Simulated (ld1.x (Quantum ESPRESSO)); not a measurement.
**What one change does to a pseudopotential (radon, TM)**

ld1.x (Quantum ESPRESSO) 7.5 input, shortened:

```
&input
   title='Rn', zed=86., rel=1, dft='PZ', iswitch=3,
   config='[Xe] 4f14 5d10 6s2 6p5.5 6d-2'
 /
 &inputp
   pseudotype=2, tm=.true., lloc=0,
   nlcc=.true.
 /
3
6P  2  1   5.50   0.00  2.05  2.05  0.0
6D  3  2  -2.00   0.40  2.00  2.00  0.0
6S  1  0   2.00   0.00  1.30  1.30  0.0
 &test
   configts(1)='6s2 6p5.5'
 /
```

All-electron outer shells of the reference configuration (LDA (PZ), scalar-relativistic, ld1.x):

```
shell  level (eV)  outermost node (bohr)  outermost maximum (bohr)
   5d      -50.93                   0.48                      0.94
   6s      -26.51                   0.90                      1.64
   6p      -11.91                   1.04                      2.03
```

Change: wave 6p (bound): rc 2.05 bohr becomes 6p (bound): rc 3.08 bohr.

Cutoffs: the cutoffs (Ry, on a coarse ladder) from which the occupation-weighted sum of valence levels, in a spherical-Bessel basis at the reference potential, stays within 10 and 1 mRy of its value at 400 Ry; they do not see the model core or the augmentation charge, which bear on the density cutoff. Errors are all-electron minus pseudo energies relative to the spin-unpolarised reference configuration.

Problem. What does the change do?

Solution. The potential gets neither clearly harder nor softer (120 Ry and 230 Ry → 120 Ry and 230 Ry); both files keep a bound ghost (d); of the 8 tests that both files solve, the error grows in 4 and shrinks in 1 by more than 15 % and 0.3 meV (median size 12.9 → 8.7 meV).

| quantity | base | changed |
| --- | --- | --- |
| cutoff, loose | 120 Ry | 120 Ry |
| cutoff, tight | 230 Ry | 230 Ry |
| loose cutoff by channel (10 mRy a level) | p 15 Ry, s 55 Ry | p 6 Ry, s 55 Ry |
| bound ghosts | d | d |
| error for 6s2 6p6, meV [ΔE -4.94 eV] | +2.4 | +2.3 |
| error for 6s2 6p5, meV [ΔE 7.01 eV] | -4.0 | -4.5 |
| error for 6s2 6p4, meV [ΔE 27.62 eV] | -22 | -32 |
| error for 6s2 6p2, meV [ΔE 97.57 eV] | -142 | -317 |
| error for 6s2 6p3, meV [ΔE 57.62 eV] | -62 | -118 |
| error for 6s1 6p6, meV [ΔE 22.09 eV] | -49 | -9.4 |
| error for 6s2 6p5.5 (spin-polarised), meV [ΔE -0.03 eV] | +0.4 | -0.7 |
| error for 6s2 6p5 (spin-polarised), meV [ΔE 6.88 eV] | -2.4 | -7.9 |

 A true bound ghost makes a file unfit for plane-wave use even where its test errors are small: the radial tests pick states by their node count and pass the ghost by.

Of two timed runs behind this, the shorter took 2 s of wall time and the longer 2.7 s, on one thread (processor not recorded).
